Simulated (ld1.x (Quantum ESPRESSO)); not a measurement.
## Building the TM potential for Cd (PBE, fully relativistic).

```
Element                 : Cd (Z = 48)
Generator               : ld1.x (Quantum ESPRESSO) 7.5
Type                    : norm-conserving Troullier–Martins (Kleinman–Bylander form)
Functional              : PBE
Relativity              : fully relativistic
Frozen core             : [Ar] 3d10
Valence charge          : 20
Reference configuration : 4s2 4p6 4d10 5s2 5p0
Partial waves           : 4s (bound): rc 0.80 bohr; 4d (bound): rc 0.35 bohr; 4f channel at 0.15 Ry: rc 0.75 bohr; 4p (bound): rc 0.90 bohr
Local potential         : the p channel
Core correction         : Bessel-smoothed model core inside 0.25 bohr
```

Open shells are filled in proportion to 2j + 1 (rel_dist='average').

Occupied shells without a wave of their own: 5s. They enter only through the test configuration that unscreens the potential, and ld1.x also counts them in the model core charge.

All-electron outer shells of the reference configuration (PBE, scalar-relativistic, ld1.x):

| shell | level (eV) | outermost node (bohr) | outermost maximum (bohr) |
| --- | --- | --- | --- |
| 3p | -601.27 | 0.14 | 0.32 |
| 3d | -393.64 | – | 0.27 |
| 4s | -105.92 | 0.43 | 0.79 |
| 4p | -66.97 | 0.43 | 0.84 |
| 4d | -11.73 | 0.42 | 0.98 |
| 5s | -5.66 | 1.07 | 2.35 |
| 5p | -1.18 | 1.20 | 3.33 |

Q: Is a potential produced?

A: No. ld1.x (Quantum ESPRESSO) 7.5 stopped with "run_pseudo: Errors in PS-KS equation": the pseudo-atom solver did not find the valence states with the expected number of nodes, which is the usual sign of a ghost state. The 4d radius of 0.35 bohr lies inside the outermost node of the all-electron wave at 0.42 bohr. Before that it printed "Warning: n=3, l=2 expected 0 nodes, found 1".

Cost: the calculation behind this lasted 1.6 s of wall time on one thread (processor not recorded).
